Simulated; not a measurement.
Reactions of CH$_{9}$AlSiSn (`C[SiH2][AlH][SnH3]`).

Program: an electronic-structure code. Geometries: PBE0-D4/def2-TZVP. ΔE: electronic, gas phase. CCSD(T)/CBS is the MP2 limit (def2-TZVPP, def2-QZVPP) plus CCSD(T) − MP2 in def2-TZVPP, frozen cores. This one scheme is used for every species. Triplets are unrestricted, without spin–orbit coupling. def2 core potentials past Kr. For Sn outer-core shells are correlated without core-valence functions, which leaves a few kJ/mol of doubt a bond. Each species was taken in one conformer, which may not be the lowest. Close contacts that the SMILES don't draw, and that count in the energies: Cl···Al 2.46 Å in `C[SiH2][AlH][CH2]Cl`.

(1) Order these by ΔE at CCSD(T)/CBS, lowest first. (Estimate.)
A. `C[SiH2][AlH][SnH3]` + H₂O → `C[SiH2][AlH][OH]` + `[SnH4]`
B. `C[SiH2][AlH][SnH3]` + SiH₄ → `[SiH3][AlH][SnH3]` + `C[SiH3]`
C. `C[SiH2][AlH][SnH3]` + `O=C[SiH](O)O` → `O=C[SiH](O)[SnH3]` + `C[SiH2][AlH][OH]`
D. `C[SiH2][AlH][SnH3]` → `[SiH3][AlH][SnH3]` + `[CH2]` (triplet)
E. `C[SiH2][AlH][SnH3]` + `COCS` → `SC[O][SnH3]` + `[CH3][AlH][SiH2]C`
F. `C[SiH2][AlH][SnH3]` + `OCBCl` → `ClB[CH2][SnH3]` + `C[SiH2][AlH][OH]`
G. `C[SiH2][AlH][SnH3]` + `CCl` → `C[SiH2][AlH][CH2]Cl` + `[SnH4]`
H. `C[SiH2][AlH][SnH3]` + H–F → `C[SiH2][AlH][F]` + `[SnH4]`

Largest T1 diagnostic: 0.015, for `O=C[SiH](O)[SnH3]`.

## Answers

(1) F (-206.7 kJ/mol), H (-134.6 kJ/mol), A (-87.1 kJ/mol), E (-58.5 kJ/mol), B (-3.7 kJ/mol), C (+9.4 kJ/mol), G (+39.5 kJ/mol), D (+471.8 kJ/mol).

Wall-clock times of runs on species here (2 to 13 atoms): PBE0-D4/def2-TZVPP single point (19 runs), 0.15 to 4.6 s each on 2 to 4 threads; CCSD(T)/def2-TZVPP single point (19 runs), 0.25 s to 6.2 min each on 2 to 4 threads, plus one NVIDIA H100 GPU for one of the runs. They ran on various AMD EPYC, Arm Neoverse and Intel Xeon processors (where recorded). Some hosts and some GPUs were shared with other jobs. The program was a development build.
